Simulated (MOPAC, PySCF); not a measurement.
C₂H₂₂Ge₄Si₄, SMILES `C[SiH2][GeH2][SiH2][GeH2][SiH2][GeH2][SiH2][GeH2][CH3]`, neutral singlet in the gas phase. 

Cartesian coordinates (Å):
SMILES: C[SiH2][GeH2][SiH2][GeH2][SiH2][GeH2][SiH2][GeH2][CH3]
```xyz
32

C     -6.8108    -1.5541     0.7636
Si    -5.0419    -0.9570     0.4654
Ge    -4.9698     1.3549    -0.1590
Si    -2.7296     2.1215    -0.5231
Ge    -2.6483     4.4143    -1.2138
Si    -0.3967     5.1631    -1.5481
Ge    -0.2853     7.4399    -2.2855
Si     1.9788     8.1927    -2.5076
Ge     2.1088    10.4584    -3.2773
C      3.9758    11.0820    -3.4176
H     -7.4203    -1.4346    -0.1460
H     -7.2855    -0.9758     1.5718
H     -6.8218    -2.6185     1.0486
H     -4.4007    -1.7513    -0.6263
H     -4.2174    -1.1313     1.6997
H     -5.6185     2.2286     0.9426
H     -5.7904     1.5856    -1.4517
H     -1.9399     1.9650     0.7364
H     -2.0813     1.2790    -1.5742
H     -3.3282     5.3019    -0.1447
H     -3.4492     4.5862    -2.5259
H      0.3573     5.0257    -0.2648
H      0.2656     4.2884    -2.5630
H     -1.0322     8.3435    -1.2760
H     -1.0153     7.5740    -3.6428
H      2.6930     7.2903    -3.4630
H      2.6543     8.0686    -1.1788
H      1.3301    11.3704    -2.2993
H      1.4208    10.5639    -4.6594
H      4.4673    11.0305    -2.4350
H      4.5343    10.4518    -4.1250
H      4.0023    12.1229    -3.7729
```
Charge 0, spin multiplicity 1.

All levels are single points at this geometry (B3LYP-D3(BJ)/def2-SVP); Pople sets use spherical d functions. Orbital energies aren't observables, and empty levels follow the basis.

```
level                            HOMO (eV)  LUMO (eV)  gap (eV)  dipole (D)  vertical IE, Delta-SCF (eV)
-------------------------------  ---------  ---------  --------  ----------  ---------------------------
PBE-D3(BJ)/def2-TZVP in PySCF        -5.95      -1.73      4.23        0.36                         7.61
ωB97X-D3(BJ)/def2-TZVP in PySCF      -8.93       0.82      9.74        0.45                         8.55
B3LYP/6-31G* in PySCF                -6.51      -0.92      5.59        0.33                         7.81
B3LYP/LANL2DZ in PySCF               -6.84      -0.83      6.00        0.21                            –
BP86/6-31G* in PySCF                 -5.89      -1.57      4.32        0.29                            –
M06-2X/6-31G* in PySCF               -7.61      -0.17      7.44        0.27                            –
PBE/6-31G* in PySCF                  -5.80      -1.50      4.30        0.27                         7.50
SVWN5/6-31G* in PySCF                -5.88      -1.68      4.20        0.30                         7.59
HF/3-21G in PySCF                    -8.86       2.02     10.88        0.36                            –
HF/6-31G* in PySCF                   -8.87       2.21     11.08        0.25                         7.97
HF/STO-3G in PySCF                   -6.63       8.18     14.82        0.61                            –
AM1 in MOPAC                        -10.13      -1.18      8.96        2.61                            –
PM3 in MOPAC                         -9.63      -2.48      7.15        2.38                            –
```
